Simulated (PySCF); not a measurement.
# Vertical ionisation from total energies

System: tetramethyltin, Sn(CH₃)₄ (C₄H₁₂Sn), singlet, geometry from GFN2-xTB (such geometries of metal compounds can be far from the true shape) (all electrons, no relativity). Level: B3LYP/STO-3G (PySCF). Sums are taken with unrounded values, so a last digit can differ.

Total energies at one geometry, open shells unrestricted:

```csv
state,E (Eh)
"charge +0, multiplicity 1",-6123.15764
"charge +1, multiplicity 2",-6122.86310
```

The neutral's highest filled level lies at -5.66 eV.

**Question.** Work out the vertical ionisation energy and compare with the orbital energy.

**Answer.** IP = E(+1) - E(0) = 0.29454 Eh × 27.2114 eV/Eh = 8.01 eV. The orbital estimate -ε(HOMO) = 5.66 eV lies 2.35 eV below this method's own energy difference; for the exact functional the two agree, and approximate functionals with little or no exact exchange put the level too high. All are values of this method in this basis, for the states on which the SCF converged; none is measured.
